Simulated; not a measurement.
Task: All-electron atom: Hs3+ in [Rn] 5f14 7s(up 0.5, down 0.5) 6d(up 3.75, down 0.25) (fractional occupations, a model configuration). Calculated with a radial shooting solver on a logarithmic mesh with Libxc functionals: scalar-relativistic Kohn-Sham, PBE, spin-polarised, spherical densities, finite nucleus; Fermi nuclear charge, rms radius 5.97 fm (estimated from 0.836 A^(1/3) + 0.57 fm). Some entries of the table are withheld. Estimate them.

| orbital | occ. | eigenvalue (hartree) | <r> (bohr) | r(max) (bohr) |
|---|---|---|---|---|
| 1s down | 1 | -6400.147 | 0.01051 | 0.005804 |
| 1s up | 1 | -6400.147 | 0.01051 | 0.005804 |
| 2s up | 1 | -1280.680 | 0.04408 | 0.03683 |
| 2s down | 1 | -1280.676 | 0.04408 | 0.03683 |
| 2p up | 3 | -987.0919 | 0.04359 | 0.03347 |
| 2p down | 3 | -987.0882 | 0.04359 | 0.03347 |
| 3s up | 1 | -340.3639 | 0.1147 | 0.1060 |
| 3s down | 1 | -340.3625 | 0.1147 | 0.1060 |
| 3p up | 3 | -261.5694 | 0.1231 | 0.1133 |
| 3p down | 3 | -261.5680 | 0.1231 | 0.1133 |
| 3d up | 5 | -209.8814 | 0.1133 | 0.09360 |
| 3d down | 5 | -209.8786 | 0.1133 | 0.09360 |
| 4s up | 1 | -95.82009 | 0.2449 | 0.2348 |
| 4s down | 1 | -95.81683 | 0.2449 | 0.2348 |
| 4p up | 3 | -70.27840 | 0.2720 | 0.2598 |
| 4p down | 3 | -70.27552 | 0.2720 | 0.2598 |
| 4d up | 5 | -50.58763 | 0.2808 | 0.2623 |
| 4d down | 5 | -50.58415 | 0.2808 | 0.2623 |
| 4f up | 7 | -31.74509 | 0.2679 | 0.2220 |
| 4f down | 7 | -31.74178 | 0.2679 | 0.2220 |
| 5s up | 1 | -24.61945 | 0.4875 | 0.4707 |
| 5s down | 1 | -24.61140 | 0.4875 | 0.4707 |
| 5p up | 3 | -16.22424 | 0.5601 | 0.5347 |
| 5p down | 3 | -16.21739 | 0.5601 | 0.5347 |
| 5d up | 5 | -9.19744 | 0.6369 | 0.5902 |
| 5d down | 5 | -9.19079 | 0.6366 | 0.5903 |
| 6s up | 1 | -5.02918 | 1.025 | 0.9535 |
| 6s down | 1 | -4.99297 | 1.020 | 0.9511 |
| 6p up | 3 | -2.91449 | 1.283 | 1.160 |
| 6p down | 3 | -2.84505 | 1.273 | 1.153 |
| 5f up | 7 | -2.75737 | (1) | 0.6695 |
| 5f down | 7 | -2.74057 | (2) | 0.6691 |
| 6d up | 3.75 | -1.28906 | 1.798 | 1.535 |
| 7s up | 0.5 | (3) | 2.357 | 2.155 |
| 6d down | 0.25 | -1.19756 | 1.812 | 1.524 |
| 7s down | 0.5 | (4) | 2.405 | 2.179 |

Result: 
(1) 5f up <r> (bohr): 0.8013
(2) 5f down <r> (bohr): 0.7965
(3) 7s up eigenvalue (hartree): -1.25866
(4) 7s down eigenvalue (hartree): -1.18281

The run behind this took 0.36 s (wall time) on one thread (processor not recorded).
